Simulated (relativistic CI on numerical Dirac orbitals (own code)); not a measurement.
One change at a time: Ds CV

Base calculation: Dirac-Coulomb-Breit CI, separate exchange-only KLI orbitals for each configuration, QED by a radiative potential, unscaled Slater integrals.

Configurations in the expansion (outside the closed core 1s2): 2s²2p², 2s2p³, 2p⁴, 2s²2p3s, 2s²2p3p, 2s²2p3d, 2p³3s, 2p³3p, 2s2p²3s, 2p³3d, 2s2p²3p, 2s²2p4s, 2s²2p4p, 2s²3s², 2s2p²3d, 2s²2p4d, 2s²2p4f, 2s²3s3p, 2s²3s3d, 2s²2p5s, 2s²3p², 2s²2p5p, 2s²2p5d, 2s²2p5f, 2s²2p5g, 2s²3p3d, 2s²3d², 2s2p3s², 2s2p²4s, 2s2p²4p, 2s2p3s3p, 2s2p²4d, 2s2p²4f, 2s2p3s3d, 2s2p3p², 2s2p3p3d. Levels of other configurations are missing.

Variants: (1) P86 correlation estimate; (2) configuration mixing switched off; (3) Breit term removed. Shifts of the energy above 2s²2p² ³P0, in eV, for the lowest level and the first level of each name with at least 55 % of one term (blank where a level changes its place among those of its configuration and J or its character, or is not in the variant):

| Level | Base | Δ(1) | Δ(2) | Δ(3) |
| --- | --- | --- | --- | --- |
| 2s²2p² ³P0 | 0.0 | 0.0 | 0.0 | 0.0 |
| 2s²2p² ³P1 | 10143.4 | 0.0 | -4.4 | +121.6 |
| 2s²2p² ¹D2 | 10153.2 | 0.0 | -4.4 | +149.8 |
| 2s²2p² ³P2 | 20418.2 | 0.0 | +3.8 | +235.8 |
| 2s²2p² ¹S0 | 20535.8 | 0.0 | +5.0 | +203.4 |
| 2s2p³ ³D°3 | 20868.6 | -0.2 | -6.6 | +207.5 |
| 2s2p³ ³P°0 | 21022.9 | -0.2 | -6.3 | +125.3 |
| 2s2p³ ¹D°2 | 21055.9 | -0.2 | -5.9 | +175.4 |
| 2s2p³ ³P°1 | 21063.4 | -0.2 | -6.2 | +152.6 |
| 2p⁴ ³P2 | 21652.2 | -0.3 | -15.7 | +71.7 |
| 2p⁴ ¹S0 | 21771.5 | -0.3 | -16.7 | +39.1 |
| 2s²2p3s ³P°0 | 28889.4 | +1.3 | -2.1 | +163.5 |
| 2s²2p3s ³P°1 | 28891.1 | +1.3 | -3.7 | +171.4 |
| 2s²2p3p ³D1 | 29035.8 | +1.3 | -4.2 | +151.1 |

At this charge energies of transitions that change n are usually good to better than 1 %, and those within a shell (Δn = 0) to a few per cent.

Ionisation energy from the two ground configurations alone: base 49803.5 eV; Breit term removed 49998.7 eV. The NIST ASD value (theoretical) is 49800 eV.

LS names give the leading component of a level, which can be under half, so a name can repeat, a term be missing and a line seem to break the LS rules.

Run times: 4 timed runs behind this needed 0.95 to 3.6 s of wall time each, on one thread (processor not recorded).
